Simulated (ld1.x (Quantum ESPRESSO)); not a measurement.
# Building the ultrasoft potential for Np (Z = 93) (PBE, scalar-relativistic).

ld1.x (Quantum ESPRESSO) 7.5 input, shortened:

```
&input
   title='Np', zed=93., rel=1, dft='PBE', iswitch=3,
   config='[Rn] 5f4 6d1.5 7s1.5 7p0'
 /
 &inputp
   pseudotype=3, tm=.true., lloc=-2, rcloc=1.00,
   nlcc=.false.
 /
8
6S  1  0   2.00   0.00  2.05  2.25  0.0
7S  2  0   1.50   0.00  2.05  2.25  0.0
6P  2  1   6.00   0.00  2.30  3.10  0.0
7P  3  1   0.00   0.00  2.30  3.10  0.0
6D  3  2   1.50   0.00  3.55  4.80  0.0
6D  3  2   0.00   3.75  3.55  4.80  0.0
5F  4  3   4.00   0.00  0.95  1.10  0.0
5F  4  3   0.00   1.75  0.95  1.10  0.0
 &test
   configts(1)='5f4 6s2 6p6 6d1.5 7s1.5 7p0'
 /
```

All-electron outer shells of the reference configuration (PBE, scalar-relativistic, ld1.x):

| shell | level (eV) | outermost node (bohr) | outermost maximum (bohr) |
| --- | --- | --- | --- |
| 5p | -216.94 | 0.40 | 0.69 |
| 5d | -104.23 | 0.42 | 0.78 |
| 6s | -49.50 | 0.76 | 1.32 |
| 6p | -23.58 | 0.87 | 1.58 |
| 7s | -4.14 | 1.71 | 3.42 |
| 5f | -3.85 | 0.43 | 1.02 |
| 6d | -2.03 | 1.05 | 2.38 |
| 7p | -1.08 | 2.18 | 5.04 |

(1) Is the overlap operator S = 1 + Σ q|β⟩⟨β| positive definite (Bessel basis up to 400 Ry)?

Results:

(1) No: its lowest eigenvalue is -0.885, in the p channel, so the generalised eigenproblem breaks down once the basis is large enough.

Its largest configuration-test error is -2845 meV (5f4 6s2 6p6 6d1 7s0 7p0), which is poor. Test run stopped at test 4 of 7 (negative rho).

An occupied level of the Bessel-basis test differs from the generator's by 0.03 Ry, so cutoffs and ghosts were not judged. Its overlap operator is not positive definite in a basis up to 400 Ry (lowest eigenvalue s -0.12, p -0.88), so the file is unfit for use: the generalised eigenproblem breaks down once the basis is large enough, and its test numbers describe a broken file. The potential misses its own reference levels by up to 2.7 eV, so it is not fit for use.

Timing: the run behind this took 4.9 s of wall time on one thread (processor not recorded).
